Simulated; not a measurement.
The numbers below are computed, except where a source is named.
Species: Rh II. Configuration: [Kr] 4d8 (the NIST ground configuration). Level of theory: scalar-relativistic Kohn-Sham, PBEsol, spin-polarised, spherical densities, point nucleus; open shells are filled with parallel spins first (spin-orbit coupling, left out, can overturn this in heavy ions) (a radial shooting solver on a logarithmic mesh with Libxc functionals).

Local quantities along the radius. ELF = 1/(1 + alpha^2) is the electron localisation function; alpha = (tau - tau_W)/tau_unif compares the Pauli kinetic energy density with that of the uniform gas (summed over spins). tau is taken from the large components.

```
   r/bohr * ELF (the largest magnitude, 0.999, reaches the edge; | marks zero)
   0.0025 |                                                      *
 0.003281 |                                                      *
 0.004307 |                                                      *
 0.005653 |                                                      *
 0.007421 |                                                      *
 0.009662 |                                                      *
  0.01268 |                                                      *
  0.01665 |                                                     *
  0.02185 |                                                   *
  0.02868 |                                          *
  0.03765 |                         *
  0.04902 |                *
  0.06434 |                       *
  0.08446 |                                     *
   0.1109 |                                         *
   0.1455 |                             *
   0.1895 |               *
   0.2487 |                          *
   0.3264 |                                         *
   0.4285 |                                      *
   0.5624 |              *
   0.7323 |               *
   0.9613 |                                       *
    1.262 |                                      *
    1.656 |                         *
    2.174 |           *
    2.831 |    *
    3.715 |*
    4.877 *
```

On this mesh the ELF has minima near r = 0.049, 0.19, 0.64 bohr, which separate the shells, and maxima near 0.11 (0.76), 0.37 (0.77), 1.1 (0.76).

The run behind this took 0.27 s (wall time) on one thread (processor not recorded).
